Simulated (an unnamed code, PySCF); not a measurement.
System: InH, charge 0, multiplicity 3. SMILES: [InH]
Coordinates optimised at B3LYP-D3(BJ)/def2-TZVP (unnamed code):
```xyz
2

In     0.0000     0.0000    -0.0361
H      0.0000     0.0000     1.7665
```
Charge 0, spin multiplicity 3. This triplet is an excited state of InH: the ground state is the closed-shell singlet, whose ionisation energy is higher.

Quantity: vertical ionisation energy (to the doublet state of charge +1; each state is the SCF solution reached for its spin), in eV. Cores are frozen in MP2, double hybrids, RPA and coupled cluster. Open shells: UHF or UKS. Spin-orbit coupling is left out. The frozen core is the preceding noble-gas configuration, with the filled d and f shells of earlier blocks. Elements after Kr use the def2 effective core potentials (scalar-relativistic). CBS(X,Y): correlation extrapolated as X^-3; Hartree-Fock from the larger set. The bracket is a focal-point correction in the basis named.

```tsv
level	program	vertical ionisation energy (eV)	minus last row
HF/def2-QZVPPD	unnamed code	5.60	-0.33
SVWN5/def2-TZVPD	unnamed code	6.03	0.10
wB97M-V/def2-TZVPD	unnamed code	5.90	-0.03
wB97X-V/def2-TZVPD	unnamed code	5.82	-0.11
MP2/def2-TZVPPD	unnamed code	5.84	-0.09
MP2/def2-QZVPPD	unnamed code	5.87	-0.06
RI-MP2/CBS(def2-TZVPPD,def2-QZVPPD)	unnamed code	5.88	-0.05
CCSD(T)/def2-QZVPPD	unnamed code	5.91	-0.02
RI-MP2/CBS(def2-TZVPPD,def2-QZVPPD)+[CCSD(T)-MP2]/def2-SVPD	unnamed code	5.93	0.00
CCSD(T)/CBS(def2-TZVPPD,def2-QZVPPD)	unnamed code	5.93	0.00
```

For comparison, minus the highest occupied orbital energy (PySCF): 3.20 eV at BP86/def2-TZVPD, 4.27 eV at MN15/def2-TZVPD, 3.83 eV at PW6B95/def2-TZVPD.
